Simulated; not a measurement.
## Match the barriers

Saddle point of CH$_{4}$F$_{4}$Si, closed shell (SiF₄ ([F][Si]([F])([F])[F]) + CH₄ → CH₃F₃Si ([CH3][Si]([F])([F])[F]) + HF; bonds formed: Si1–C7, F2–H6; bonds broken: Si1–F2, H6–C7), PBE0-D4/def2-TZVP structure:

Si1  (-0.494, 0.370, -0.743)
F2  (1.278, 0.868, -0.866)
F3  (-0.360, -0.332, -2.150)
F4  (-1.908, -0.250, -0.304)
F5  (-0.884, 1.898, -0.689)
H6  (1.073, 0.185, 0.104)
C7  (0.302, -0.527, 0.914)
H8  (-0.334, -0.079, 1.675)
H9  (1.313, -0.576, 1.352)
H10  (0.013, -1.556, 0.707)
(Å)

Computed with an electronic-structure code (basis: def2-TZVPP, with def2-QZVPP for the basis limit); correlated methods freeze the cores. Extrapolation: Hartree–Fock as exp(−7.88 √X), correlation as X^−2.97. Four methods, as single points on the PBE0-D4 structures, gave these electronic barriers from the start structure: 59.85, 64.28, 71.94, 93.12 kcal/mol.

Problem. The methods were, in alphabetical order, CCSD(T), HF, PBE-D4, r2SCAN-D4. Which gave which? (Judge from chemistry; the calculation decides.)

Solution. The calculation gives: PBE-D4 59.85; r2SCAN-D4 64.28; CCSD(T) 71.94; HF 93.12 kcal/mol. For comparison, CCSD(T) at an estimated basis limit (MP2 extrapolated from triple and quadruple zeta, plus CCSD(T) − MP2 in triple zeta) gives 71.20 kcal/mol.

No T1 diagnostic of these runs exceeds 0.012.

Labels in which every atom is bracketed show which atoms are joined, not bond orders.

For scale, one of the runs: CCSD(T)/def2-TZVPP, 253 basis functions, launched by `dft run in.yaml --threads 8 --pin off --events-out ev --progress --plain --max-ram 19148MiB`. The run took 3.4 min on 8 CPU threads of an Intel Xeon (shared host), with 6.2 GiB of host memory at its peak.
